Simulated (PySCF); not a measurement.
Calculated NMR data

Method: coordinates at the GFN2-xTB level, shielding tensors at PBE0/pcSseg-1 (GIAO), in PySCF 2.14 (no solvent model, one averaged value for each set of equivalent atoms, relativity neglected, one computed conformer).

Chemical shifts δ = σref − σ; ¹H (σref 31.72), ¹³C (σref 186.93) vs TMS, all at this level. Where no couplings were computed, multiplicities follow the n + 1 count of equivalent neighbours, and m marks all less simple cases (inequivalent or close neighbours, rings, F or P nearby). Shifts are as computed. Against solution values, carbons near 30 ppm lie about +3 ppm off and those near 130 ppm about +5 ppm; carbons on Cl a further +6 ppm. Of 1211 compounds with measured shifts, 218 miss one by over three times the rms of a fit or turn the order of signals round; such compounds aren't used in these exercises. Carbons bonded to Cl come out too deshielded.

**1.** SMILES C(C)n1ncc([SiH3])n1, C4H9N3Si. ¹H NMR (600 MHz, computed): δ 7.78 (s, 1H), 4.58 (q, 2H), 4.55 (s, 3H), 1.46 (t, 3H). ¹³C{¹H} NMR (computed): δ 146.6 (CH), 140.2 (C), 51.4 (CH2), 19.5 (CH3).

**2.** `o1c(C)c([SiH3])cc1C(=O)Cl`, C6H7ClO2Si. ¹H NMR (600 MHz, computed): δ 7.73 (s, 1H), 4.46 (s, 3H), 2.63 (s, 3H). ¹³C{¹H} NMR (computed): δ 173.2, 162.8, 150.0, 138.7, 115.9, 17.0.

Cost: of two timed runs behind this (PBE0/pcSseg-1 NMR shielding; inputs of 17 atoms), the shorter took 22 s of wall time and the longer 58 s, on one thread of Arm Neoverse V1 (where recorded). Some hosts were shared with other jobs.
